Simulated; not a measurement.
Species: Pu. Configuration: [Xe] 4f14 5d10 5f6 6s1.5 6p6 7s2 6d0.5 (fractional occupations, a model configuration).

Calculated with a radial shooting solver on a logarithmic mesh with Libxc functionals: Dirac Kohn-Sham, BLYP, spin-unpolarised, spherical densities, finite nucleus; open shells are shared between the two j in proportion to 2j + 1; Fermi nuclear charge, rms radius 5.8948 fm.

Energy parts (hartree):
| part | energy |
|---|---|
| total | -29670.1054 |
| kinetic | 36707.2771 |
| electron-nucleus | -76913.1127 |
| Hartree | 11035.0840 |
| exchange-correlation | -499.3539 |

Orbitals (lengths in bohr, moments of r in powers of bohr):
1s1/2: occ. 2; eigenvalue (hartree) -4479.034; <r> 0.01323; <1/r> 127.3; small-component weight 1.34e-01
2s1/2: occ. 2; eigenvalue (hartree) -843.4598; <r> 0.05470; <1/r> 32.35; small-component weight 3.17e-02
2p1/2: occ. 2; eigenvalue (hartree) -814.9529; <r> 0.04412; <1/r> 32.35; small-component weight 3.19e-02
2p3/2: occ. 4; eigenvalue (hartree) -658.3323; <r> 0.05463; <1/r> 23.37; small-component weight 2.67e-02
3s1/2: occ. 2; eigenvalue (hartree) -214.3849; <r> 0.1425; <1/r> 11.75; small-component weight 1.09e-02
3p1/2: occ. 2; eigenvalue (hartree) -201.1759; <r> 0.1336; <1/r> 11.66; small-component weight 1.09e-02
3p3/2: occ. 4; eigenvalue (hartree) -164.8867; <r> 0.1525; <1/r> 9.287; small-component weight 9.36e-03
3d3/2: occ. 4; eigenvalue (hartree) -143.7396; <r> 0.1313; <1/r> 9.192; small-component weight 9.26e-03
3d5/2: occ. 6; eigenvalue (hartree) -136.4626; <r> 0.1369; <1/r> 8.722; small-component weight 8.88e-03
4s1/2: occ. 2; eigenvalue (hartree) -55.28906; <r> 0.3092; <1/r> 5.039; small-component weight 3.99e-03
4p1/2: occ. 2; eigenvalue (hartree) -49.25232; <r> 0.3070; <1/r> 4.933; small-component weight 3.90e-03
4p3/2: occ. 4; eigenvalue (hartree) -39.68816; <r> 0.3440; <1/r> 4.116; small-component weight 3.31e-03
4d3/2: occ. 4; eigenvalue (hartree) -30.01987; <r> 0.3398; <1/r> 3.938; small-component weight 3.10e-03
4d5/2: occ. 6; eigenvalue (hartree) -28.27237; <r> 0.3508; <1/r> 3.773; small-component weight 2.96e-03
4f5/2: occ. 6; eigenvalue (hartree) -15.55051; <r> 0.3379; <1/r> 3.515; small-component weight 2.62e-03
4f7/2: occ. 8; eigenvalue (hartree) -15.08662; <r> 0.3433; <1/r> 3.453; small-component weight 2.56e-03
5s1/2: occ. 2; eigenvalue (hartree) -12.37432; <r> 0.6401; <1/r> 2.252; small-component weight 1.31e-03
5p1/2: occ. 2; eigenvalue (hartree) -9.98349; <r> 0.6639; <1/r> 2.141; small-component weight 1.22e-03
5p3/2: occ. 4; eigenvalue (hartree) -7.65819; <r> 0.7435; <1/r> 1.835; small-component weight 1.01e-03
5d3/2: occ. 4; eigenvalue (hartree) -4.14052; <r> 0.8278; <1/r> 1.613; small-component weight 8.10e-04
5d5/2: occ. 6; eigenvalue (hartree) -3.79462; <r> 0.8559; <1/r> 1.550; small-component weight 7.64e-04
5f5/2: occ. 2.57143; eigenvalue (hartree) -0.13788; <r> 1.371; <1/r> 0.9940; small-component weight 3.43e-04
5f7/2: occ. 3.42857; eigenvalue (hartree) -0.09945; <r> 1.430; <1/r> 0.9606; small-component weight 3.24e-04
6s1/2: occ. 1.5; eigenvalue (hartree) -1.83556; <r> 1.415; <1/r> 0.9442; small-component weight 3.17e-04
6p1/2: occ. 2; eigenvalue (hartree) -1.14169; <r> 1.584; <1/r> 0.8341; small-component weight 2.51e-04
6p3/2: occ. 4; eigenvalue (hartree) -0.77164; <r> 1.841; <1/r> 0.7015; small-component weight 1.86e-04
6d3/2: occ. 0.2; eigenvalue (hartree) -0.07295; <r> 3.253; <1/r> 0.4053; small-component weight 6.00e-05
6d5/2: occ. 0.3; eigenvalue (hartree) -0.05555; <r> 3.552; <1/r> 0.3727; small-component weight 5.04e-05
7s1/2: occ. 2; eigenvalue (hartree) -0.14831; <r> 4.025; <1/r> 0.3121; small-component weight 3.61e-05
7p1/2: occ. 0; eigenvalue (hartree) -0.05115; <r> 5.533; <1/r> 0.2263; small-component weight 1.77e-05
7p3/2: occ. 0; eigenvalue (hartree) -0.03122; <r> 6.728; <1/r> 0.1857; small-component weight 1.18e-05

The highest occupied level is 6d5/2 at -1.512 eV. Summed over all electrons, <r^2> = 100.8 bohr^2, which gives a Langevin (diamagnetic) susceptibility term of -79.8 x 10^-6 cm^3/mol.

Cost: the run behind this took 0.33 s of wall time on one thread (processor not recorded).
